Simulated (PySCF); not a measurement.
I₂Sn, charge +1, doublet, at a GFN2-xTB geometry (such geometries of metal compounds can be far from the true shape) (a state made from the parent by changing its charge; the spin is typed, not shown lowest) (core potentials on I, Sn). Base run: PySCF with DF-PBE0/def2-TZVPD.

Here is a job for PySCF.
```python
from pyscf import gto, scf, dft
import numpy

mol = gto.M(
    atom='''
Sn   -0.00242820   -0.00227352    1.36744649
I     0.99109659   -1.68231466   -0.64606286
I    -0.98880584    1.68445949   -0.64398100
''',
    basis='def2-tzvpd',
    ecp={'I': 'def2-tzvpd', 'Sn': 'def2-tzvpd'},
    charge=1,
    spin=1,
    verbose=4,
)
print('smallest overlap eigenvalue', numpy.linalg.eigvalsh(mol.intor('int1e_ovlp'))[0])

mf = dft.UKS(mol)
mf.xc = 'pbe0'
mf = mf.density_fit(auxbasis='def2-universal-jkfit')
mf.kernel()
```

Variants of this job, named by their change:

```csv
change,ΔE vs base (µEh),basis functions,orbitals kept,SCF cycles,outcome
base,0.0,174,174,16,converged
remove_linear_dep_ threshold = 1e-8,0.0,174,174,16,converged
remove_linear_dep_ threshold = 1e-6,0.0,174,174,16,converged
remove_linear_dep_ threshold = 1e-2,-,174,-,50,not converged
remove_linear_dep_ threshold = 1e-4,0.0,174,174,16,converged
cart = on,-1573,204,204,15,converged
remove_linear_dep_ threshold = 1e-5,0.0,174,174,16,converged
remove_linear_dep_ threshold = 1e-3,0.0,174,174,16,converged
```

Open shells are given as the SCF converged; they aren't shown to be the lowest states, and a large step between rows can be another state.
